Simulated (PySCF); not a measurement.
An unknown shows these calculated signals:

$^{1}$H NMR (400 MHz, computed): δ 5.09 (s, 3H), 4.52 (q, 1H), 3.92 (br s, 1H), 3.24 (s, 1H), 1.37 (d, 3H).

$^{13}$C{$^{1}$H} NMR (computed): δ 176.5 (C), 96.2 (CH), 80.7 (C), 78.1 (CH), 26.0 (CH3).

No solvent, one computed conformer, non-relativistic, one averaged value for each set of equivalent atoms. Coordinates at the GFN2-xTB level; NMR shieldings at PBE0/pcSseg-1/GIAO; PySCF 2.14.

References, each an isolated molecule treated in the same way: $^{1}$H and $^{13}$C against TMS.

Which of these does the molecule contain: a three-membered ring, a Si–H bond, a vinyl group CH=CH2, a carboxylic acid, an OH group, a C≡C triple bond?

Answers


- A three-membered ring: no.
- A Si–H bond: yes (δH 5.09 (s)).
- A vinyl group CH=CH2: no.
- A carboxylic acid: no.
- An OH group: yes (δH 3.92 (br s)).
- A C≡C triple bond: yes (δC 96.2, 80.7; δH 3.24 (s)).

The data belong to `C#C/C(=N\[SiH3])[C@@H](C)O`, C5H9NOSi; they needn't prove each group on their own.

Carbon signals by region: 1 in the far downfield region (above 160 ppm), 3 at 50–100 ppm, 1 below 50 ppm. Above 160 ppm: 176.5, C=N carbon.

The OH or NH signal is concentration- and solvent-dependent in practice; the value given is the gas-phase one. Shifts are as computed. Against solution values, carbons near 30 ppm lie about +3 ppm off and those near 130 ppm about +5 ppm. Of 1309 compounds with measured shifts, 239 miss one by over three times the rms of a fit or turn the order of signals round; such compounds aren't used in these exercises. Multiplicities follow the n + 1 count of equivalent neighbours, as no J values were calculated; m marks all less simple cases, F and P coupling included.

The PBE0/pcSseg-1 NMR shielding run behind this (17 atoms in its input) took 71 s of wall time on one thread of Arm Neoverse N1, with a peak memory of 0.85 GiB. The host was shared with other jobs.
